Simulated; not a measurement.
Trend from Tl to U: ionisation energy by Delta-SCF between NIST ground configurations, and size. Calculated with a radial shooting solver on a logarithmic mesh with Libxc functionals: non-relativistic Kohn-Sham, PBE, spin-unpolarised, spherical densities, point nucleus.

| species | configuration | configuration of the ion | IE (eV) | NIST (eV) | kind | -e(HOMO) (eV) | outermost | <r> outermost (bohr) | r at 0.001 e/bohr^3 (bohr) |
|---|---|---|---|---|---|---|---|---|---|
| Tl | [Hg] 6p1 | [Hg] | 5.321 | 6.108 | exp. | 2.580 (6p) | 6p | 3.88 | 4.79 |
| Pb | [Hg] 6p2 | [Hg] 6p1 | 6.714 | 7.417 | exp. | 3.685 (6p) | 6p | 3.42 | 4.89 |
| Bi | [Hg] 6p3 | [Hg] 6p2 | 8.029 | 7.286 | exp. | 4.739 (6p) | 6p | 3.11 | 4.88 |
| Po | [Hg] 6p4 | [Hg] 6p3 | 9.302 | 8.418 | exp. | 5.772 (6p) | 6p | 2.88 | 4.81 |
| At | [Hg] 6p5 | [Hg] 6p4 | 10.553 | 9.318 | exp. | 6.800 (6p) | 6p | 2.69 | 4.73 |
| Rn | [Rn] | [Hg] 6p5 | 11.795 | 10.749 | exp. | 7.830 (6p) | 6p | 2.53 | 4.63 |
| Fr | [Rn] 7s1 | [Rn] | 3.576 | 4.073 | exp. | 1.948 (7s) | 7s | 6.16 | 4.83 |
| Ra | [Rn] 7s2 | [Rn] 7s1 | 4.944 | 5.278 | exp. | 2.992 (7s) | 7s | 5.22 | 5.72 |
| Ac | [Rn] 6d1 7s2 | [Rn] 7s2 | 6.747 | 5.380 | exp. | 3.322 (7s) | 7s | 4.87 | 5.71 |
| Th | [Rn] 6d2 7s2 | [Rn] 6d1 7s2 | 7.921 | 6.307 | exp. | 3.553 (7s) | 7s | 4.63 | 5.63 |
| Pa | [Rn] 5f2 6d1 7s2 | [Rn] 5f2 7s2 | 6.986 | 5.9 | semi-emp. | 3.400 (7s) | 7s | 4.74 | 5.63 |
| U | [Rn] 5f3 6d1 7s2 | [Rn] 5f3 7s2 | 7.047 | 6.194 | exp. | 3.434 (7s) | 7s | 4.69 | 5.60 |

Reference values: NIST Atomic Spectra Database (exp. = measured, semi-emp. = semi-empirical, theory = theoretical value adopted there). Relativity is left out here, which matters for elements this heavy. Spin polarisation and multiplet splitting are left out, so open shells lie too high by an amount that depends on their filling.

Beside tabulated values, note that spin-unpolarised runs miss the spin-polarisation part of the exchange energy of open shells.

Cost: 24 timed runs behind this took 0.15 to 0.19 s of wall time each (median 0.17 s), on one thread (processor not recorded).
